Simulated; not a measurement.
Reaction (formal exchange of groups at a C–N bond): `NC(F)([SiH3])S` + `C=N` → `N=CC(F)([SiH3])S` + NH₃

Isolated molecules relaxed with PBE0-D4/def2-TZVP; ΔE leaves out vibrations. CCSD(T)/CBS is the MP2 limit (def2-TZVPP, def2-QZVPP) plus CCSD(T) − MP2 in def2-TZVPP, frozen cores. This one scheme is used for every species. Each species was taken in one conformer, which may not be the lowest.

```json
{"level": "MP2/def2-TZVPP", "ΔE (kcal/mol)": "-9.2"}
{"level": "CCSD(T)/def2-TZVPP", "ΔE (kcal/mol)": "-8.0"}
```

(1) What does CCSD(T)/CBS give? (Estimate.)

Largest T1 diagnostic among the species: 0.013.

Results:

(1) The calculation gave: -8.3 kcal/mol. The listed levels differ from it by -0.9, 0.3 kcal/mol.

In def2-TZVPP, CCSD(T) changes the Hartree–Fock value by −3.2 kcal/mol (the triples alone add −0.5 kcal/mol) and MP2 changes it by −4.3 kcal/mol. The D4 term adds −1.1 kcal/mol with B3LYP and −0.7 kcal/mol with PBE0; it sums over pairs of atoms, weighted by their polarisabilities, and B3LYP, whose exchange is more repulsive, gets the larger term.

B3LYP here is the variant with VWN-RPA as its local correlation; programs differ in this.

CCSD(T)/CBS has its own doubt, a few kJ/mol and more with outer-core shells, so smaller differences from it don't rank the levels.

Wall-clock times of runs on species here: PBE0-D4/def2-TZVP relaxation (4 runs), 2.4 to 80 s each. They ran on 2 to 4 threads of AMD EPYC 7R13 or Arm Neoverse V1 (where recorded), plus one NVIDIA H100 GPU for one of the runs. Some shared hosts and GPUs; development build.
